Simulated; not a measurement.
Reactions of `[SiH3][In]([Cl])[Cl]`.

Program: an electronic-structure code. Geometries: PBE0-D4/def2-TZVP. ΔE: electronic, gas phase. CBS: MP2 limit from def2 TZ/QZ plus the TZ coupled-cluster correction, frozen cores. This one scheme is used for every species. DFT in def2-TZVPP. def2 core potentials past Kr. For Br, Ga, Ge, In, Sn outer-core shells are correlated without core-valence functions, which leaves a few kJ/mol of doubt a bond. Scalar relativity is left out up to krypton. Each species was taken in one conformer, which may not be the lowest.

| reaction | PBE0-D4 (kJ/mol) | B2PLYP (kJ/mol) | MP2/CBS(def2) (kJ/mol) |
| --- | --- | --- | --- |
| `[SiH3][In]([Cl])[Cl]` + `C1NCS1` → `[SiH3]N1CSC1` + `[Cl][InH][Cl]` | 8 | 0 | -1 |
| `[SiH3][In]([Cl])[Cl]` + `[NH2][SnH3]` → `[SiH3][NH][SnH3]` + `[Cl][InH][Cl]` | -3 | -11 | -14 |
| `[SiH3][In]([Cl])[Cl]` + `C[O][Ga]([OH])[Br]` → `C[O][Ga]([Br])[O][SiH3]` + `[Cl][InH][Cl]` | -40 | -54 | -52 |
| `[SiH3][In]([Cl])[Cl]` + `N[CH2][GeH3]` → `[SiH3]N[CH2][GeH3]` + `[Cl][InH][Cl]` | 8 | 0 | 0 |
| `[SiH3][In]([Cl])[Cl]` + `CB1CN1` → `CB1CN1[SiH3]` + `[Cl][InH][Cl]` | -18 | -28 | -29 |
| `[SiH3][In]([Cl])[Cl]` + `[CH3][In]([OH])[F]` → `[CH3][In]([F])[O][SiH3]` + `[Cl][InH][Cl]` | -47 | -62 | -61 |
| `[SiH3][In]([Cl])[Cl]` + `CNC` → `C[N](C)[In]([Cl])[Cl]` + SiH₄ | 53 | 40 | 27 |
| `[SiH3][In]([Cl])[Cl]` + H–F → `[F][In]([Cl])[Cl]` + SiH₄ | 18 | 0 | 13 |

(1) Give the CCSD(T)/CBS values in the same order. (An estimate is asked.)

Largest T1 diagnostic: 0.016, for `[CH3][In]([OH])[F]`.

## Answers

(1) Computed: 1, -13, -52, 1, -28, -61, 32, 8 kJ/mol.

Wall-clock times of runs on species here (2 to 13 atoms): PBE0-D4/def2-TZVPP single point (19 runs), 0.15 to 11 s each on 2 to 4 threads, plus one NVIDIA H100 GPU for 2 of the runs; PBE0-D4/def2-TZVP vibrational analysis (16 runs), 1.2 s to 9.2 min each on 2 to 4 threads, plus one NVIDIA H100 GPU for 3 of the runs. They ran on various AMD EPYC, Arm Neoverse and Intel Xeon processors (where recorded). Some hosts and some GPUs were shared, so the times are rough. The program was a development build.
